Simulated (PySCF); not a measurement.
# Level dependence for `[O+]#[C-]->[W](<-[C-]#[O+])(<-[C-]#[O+])(<-[C-]#[O+])(<-[C-]#[O+])<-[C-]#[O+]`, C6O6W

Cartesian coordinates in Å; atom numbers follow the order of the lines, from 1:
```xyz
13

W     0.001    0.000    0.000
C    -0.010   -0.003    2.010
O    -0.018   -0.005    3.147
C     0.010    0.004   -2.011
O     0.016    0.008   -3.147
C     2.011    0.008    0.006
O     3.148    0.014    0.008
C    -2.010   -0.009   -0.008
O    -3.147   -0.015   -0.012
C    -0.010    2.010    0.003
O    -0.017    3.147    0.006
C     0.011   -2.010   -0.001
O     0.016   -3.147    0.000
```

Two-component X2C with spin–orbit coupling, PySCF, GFN2-xTB geometry. At PBE/pcSseg-1 (x2c-TZVPall-2c with free s on W), spin–orbit X2C, in dichloromethane: σ(W, atom 1), ppm = 8637; σ(C2), ppm = -9.2.

Q: How do these values move with PBE/pcSseg-1 (x2c-TZVPall-2c with free s on W), spin–orbit X2C, in water; PBE/pcSseg-1 (x2c-TZVPall-2c with free s on W), spin–orbit X2C?

A: 
```json
{"level": "PBE/pcSseg-1 (x2c-TZVPall-2c with free s on W), spin–orbit X2C, in water", "σ(W, atom 1), ppm": "8632", "σ(C2), ppm": "-9.5", "basis functions": "325"}
{"level": "PBE/pcSseg-1 (x2c-TZVPall-2c with free s on W), spin–orbit X2C", "σ(W, atom 1), ppm": "8661", "σ(C2), ppm": "-8.1", "basis functions": "325"}
```

σ(W, atom 1), ppm: from 8632 (PBE/pcSseg-1 (x2c-TZVPall-2c with free s on W), spin–orbit X2C, in water) to 8661 (PBE/pcSseg-1 (x2c-TZVPall-2c with free s on W), spin–orbit X2C). σ(C2), ppm: from -9.5 (PBE/pcSseg-1 (x2c-TZVPall-2c with free s on W), spin–orbit X2C, in water) to -8.1 (PBE/pcSseg-1 (x2c-TZVPall-2c with free s on W), spin–orbit X2C).

Timing: 3 timed runs behind this (inputs of 13 atoms) took 5.2 to 7.1 min of wall time each, on one thread of Intel Xeon Platinum 8259CL. The hosts were shared, so the times are rough.
